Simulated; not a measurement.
Results of a calculation; reference values are marked as such.
Ionisation of the thorium ion Th3+, [Rn] 5f1, to Th4+, [Rn], under several functionals. Dirac Kohn-Sham, spin-unpolarised, spherical densities, finite nucleus; open shells fill j = l - 1/2 first; a radial shooting solver on a logarithmic mesh with Libxc functionals.

| functional | E(Th3+) (hartree) | Exc (hartree) | IE (eV) | -e(HOMO) (eV) | <r> HOMO (bohr) | IE error (eV) |
|---|---|---|---|---|---|---|
| exchange-only PBE | -26515.3518 | -453.4396 | 28.081 | 21.572 | 1.592 | -0.567 |
| LDA (Slater exchange, VWN5 correlation) | -26507.4043 | -445.4308 | 29.671 | 23.080 | 1.565 | +1.023 |
| PW91 | -26523.0214 | -461.1839 | 29.475 | 22.896 | 1.570 | +0.827 |
| LDA (Slater exchange, Perdew-Zunger correlation) | -26507.3799 | -445.4062 | 29.661 | 23.072 | 1.566 | +1.013 |
| exchange-only B88 | -26517.2531 | -455.3653 | 28.090 | 21.567 | 1.586 | -0.558 |
| PBE | -26520.8128 | -458.9524 | 29.403 | 22.824 | 1.569 | +0.755 |
| BP86 | -26523.5201 | -461.6854 | 29.500 | 22.916 | 1.565 | +0.852 |

NIST Atomic Spectra Database: 28.65 eV (measured). Closest: exchange-only B88. The Delta-SCF values span 1.59 eV, the total energies 16.14 hartree. The highest occupied level is 5f5/2. Spin polarisation and multiplet splitting are left out, so open shells lie too high by an amount that depends on their filling.

Beside tabulated values, note that spin-unpolarised runs miss the spin-polarisation part of the exchange energy of open shells.

Cost: 14 timed runs behind this took 0.15 to 0.19 s of wall time each (median 0.17 s), on one thread (processor not recorded).
